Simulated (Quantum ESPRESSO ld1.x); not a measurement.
Species: U22+. Configuration: [Xe] 4f14 5d2. Method: scalar-relativistic Kohn-Sham, LDA (Slater exchange, Perdew-Zunger correlation), spin-polarised, spherical densities, point nucleus; open shells are filled with parallel spins first; computed with ld1.x of Quantum ESPRESSO 7.5.

Normalised radial functions P(r) = r R(r), r in bohr:

```
   r/bohr * 4f down (the largest magnitude, 1.74, reaches the edge; | marks zero)
0.0005455 *
0.0007103 *
0.0009324 *
 0.001214 *
 0.001581 *
 0.002075 *
 0.002702 *
 0.003518 *
 0.004581 *
 0.006013 *
  0.00783 *
   0.0102 *
  0.01338 *
  0.01743 *
  0.02269 *
  0.02978 |*
  0.03878 |*
   0.0505 |  *
  0.06576 |     *
  0.08631 |           *
   0.1124 |                    *
   0.1463 |                                *
   0.1921 |                                             *
   0.2501 |                                                      *
   0.3257 |                                                      *
   0.4275 |                                           *
   0.5567 |                           *
   0.7249 |            *
   0.9438 |   *
    1.239 |*
    1.613 *
    2.101 *
```

4f down: eigenvalue -862.96 eV, 0 radial nodes, <r> = 0.348 bohr, 90 % of the charge inside 0.537 bohr.

Time and hardware: the calculation behind this took 0.88 s of wall time on one thread (processor not recorded).
